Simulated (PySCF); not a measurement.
**Induced dipoles and field energies**

C4H11BO3.
Geometry (PBE0-D3(BJ)/def2-SVP, Å), atoms numbered from 1 in this order:
```xyz
19
C4H11BO3 angstrom
C      2.538    0.554    0.089
C      1.737   -0.290   -0.878
O      0.612   -0.869   -0.252
B     -0.545   -0.169   -0.104
O     -1.600   -0.732    0.546
C     -1.491   -2.003    1.130
O     -0.652    1.094   -0.604
C     -1.845    1.821   -0.472
H      1.942    1.412    0.435
H      2.838   -0.040    0.966
H      3.448    0.941   -0.394
H      1.419    0.320   -1.740
H      2.349   -1.122   -1.262
H     -1.021   -2.729    0.448
H     -0.890   -1.970    2.055
H     -2.502   -2.353    1.387
H     -2.613    1.464   -1.179
H     -2.261    1.744    0.545
H     -1.633    2.877   -0.694
```

Level: B3LYP/def2-SVPD (PySCF); nuclei fixed, core orbitals frozen in the response. Permanent dipole (0.134, 0.110, 0.099) D (1 au = 2.5417 D). Static polarisability (au):

```
x   83.54 -0.49 -3.47
y   -0.49 77.96 -5.44
z   -3.47 -5.44 67.90
```

Only the terms in μ and α are kept: μ(F) = μ + αF and ΔE = −μ·F − ½ F·αF.

Problem. A field of 0.01 au (0.514 V/Å) is applied along each axis in both senses. Find the induced dipole, the size of the total dipole and the two energy terms.

Solution. 
```json
{"field along": "+x", "induced x (D)": "2.123", "induced y (D)": "-0.012", "induced z (D)": "-0.088", "total size (D)": "2.260", "−μ·F (kJ/mol)": "-1.384", "−½F·αF (kJ/mol)": "-10.967"}
{"field along": "−x", "induced x (D)": "-2.123", "induced y (D)": "0.012", "induced z (D)": "0.088", "total size (D)": "2.002", "−μ·F (kJ/mol)": "+1.384", "−½F·αF (kJ/mol)": "-10.967"}
{"field along": "+y", "induced x (D)": "-0.012", "induced y (D)": "1.982", "induced z (D)": "-0.138", "total size (D)": "2.095", "−μ·F (kJ/mol)": "-1.136", "−½F·αF (kJ/mol)": "-10.234"}
{"field along": "−y", "induced x (D)": "0.012", "induced y (D)": "-1.982", "induced z (D)": "0.138", "total size (D)": "1.892", "−μ·F (kJ/mol)": "+1.136", "−½F·αF (kJ/mol)": "-10.234"}
{"field along": "+z", "induced x (D)": "-0.088", "induced y (D)": "-0.138", "induced z (D)": "1.726", "total size (D)": "1.826", "−μ·F (kJ/mol)": "-1.023", "−½F·αF (kJ/mol)": "-8.914"}
{"field along": "−z", "induced x (D)": "0.088", "induced y (D)": "0.138", "induced z (D)": "-1.726", "total size (D)": "1.661", "−μ·F (kJ/mol)": "+1.023", "−½F·αF (kJ/mol)": "-8.914"}
```

Problem. For the field (0.0050, 0.0050, 0.0070) au, what is the induced dipole, and what angle does it make with the field?

Solution. αF = (0.994, 0.888, 1.095) D, at 5.8° to the field. The polarisability along this direction, F·αF/F², is 67.84 au, against a mean of 76.47 au.

Problem. Induction energy −ᾱe²/2R⁴ of a unit charge at 12 Å, the molecule taken as a point?

Solution. R = 22.68 bohr, so the energy is −76.5/(2 × 22.68⁴) Eh = -0.38 kJ/mol. The charge–dipole term at its most favourable orientation, −μe/R², is -0.401 kJ/mol.

Isolated species at its PBE0-D3(BJ)/def2-SVP geometry (one conformer only).

Run time: the TDDFT B3LYP/def2-SVPD run behind this (19 atoms in its input) took 2.4 min on one thread (processor not recorded).
